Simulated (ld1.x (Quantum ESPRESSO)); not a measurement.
# PBE TM dataset for At (Z = 85), scalar-relativistic all-electron reference.

```json
{
  "Element": "astatine (At)",
  "Generator": "ld1.x (Quantum ESPRESSO) 7.5",
  "Type": "norm-conserving Troullier–Martins (Kleinman–Bylander form)",
  "Functional": "PBE",
  "Relativity": "scalar-relativistic",
  "Frozen core": "[Xe] 4f14",
  "Valence charge": "17",
  "Reference configuration": "5d10 6s2 6p5",
  "Partial waves": "6p (bound): rc 1.65 bohr; 5d (bound): rc 1.45 bohr; 5f channel at -0.1 Ry: rc 1.80 bohr; 6s (bound): rc 1.35 bohr",
  "Local potential": "the s channel",
  "Core correction": "none"
}
```

Poles of the logarithmic derivatives, all-electron (AE) and pseudo (PS). s: poles at 2.6 (AE) and 0.6, 4.5 (PS) Ry. p: poles at no energy (AE) and no energy (PS) Ry. d: poles at -2.4 (AE) and -2.4 (PS) Ry. f: poles at 4.0 (AE) and 4.2 (PS) Ry. Test radius 1.94 bohr.

* Cutoffs needed: 110 Ry and 200 Ry (the cutoffs (Ry, on a coarse ladder) from which the occupation-weighted sum of valence levels, in a spherical-Bessel basis at the reference potential, stays within 10 and 1 mRy of its value at 400 Ry)
* Ghost test: ghost state, extra bound levels that the all-electron valence spectrum of the same l lacks: p at -2401.6 eV; a true bound ghost makes a file unfit for plane-wave use (spherical-Bessel basis up to 400 Ry, 20 bohr box)
* Largest excitation error: +89 meV (all-electron minus pseudo) for 5d9 6s2 6p5, out of 7 test configurations

Time and hardware: the run behind this took 3.6 s (wall time) on one thread (processor not recorded).
